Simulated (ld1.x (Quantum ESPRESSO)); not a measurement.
Transferability test, TM semilocal potential for protactinium (Pa)

* Element: Pa (Z = 91)
* Generator: ld1.x (Quantum ESPRESSO) 7.5
* Type: norm-conserving Troullier–Martins (semilocal form)
* Functional: PBE
* Relativity: scalar-relativistic
* Frozen core: [Rn]
* Valence charge: 5
* Reference configuration: 5f2 6d1 7s2 7p0
* Partial waves: 7p (bound, empty): rc 3.42 bohr; 6d (bound): rc 3.25 bohr; 5f (bound): rc 1.30 bohr; 7s (bound): rc 3.25 bohr
* Local potential: the s channel
* Core correction: a·sin(br)/r model core inside 1.05 bohr

Energies are relative to the spin-unpolarised reference configuration 5f2 6d1 7s2 7p0; without spin polarisation the order of configurations can differ from experiment.

(1) Give the all-electron excitation energy and the error of the potential for: 5f2 6d1 7s1 7p0; 5f2 6d1 7s0 7p0; 5f2 6d0 7s0 7p0; 5f1 6d1 7s2 7p0; 5f1 6d2 7s2 7p0; 5f2 6d2 7s1 7p0; 5f1 6d2 7s1 7p0.

## Answers

(1)

```
valence configuration  charge  ΔE all-electron (eV)  error AE − PS (meV)
      5f2 6d1 7s1 7p0      +1                 6.588                  -11
      5f2 6d1 7s0 7p0      +2                18.413                  -70
      5f2 6d0 7s0 7p0      +3                36.300                 -296
      5f1 6d1 7s2 7p0      +1                 7.316                 -574
      5f1 6d2 7s2 7p0       0                 1.019                 -366
      5f2 6d2 7s1 7p0       0                 1.860                  -20
      5f1 6d2 7s1 7p0      +1                 8.048                 -320
```

These tests converged, but a pseudo level misses the all-electron one widely, so the file describes the atom poorly there or has found another state: 5f2 6d0 7s0 7p0: empty 7p by 2.3 eV; 5f1 6d2 7s2 7p0: 5f by 1.0 eV.

Time and hardware: the calculation behind this took 2.2 s (wall time) on one thread (processor not recorded).
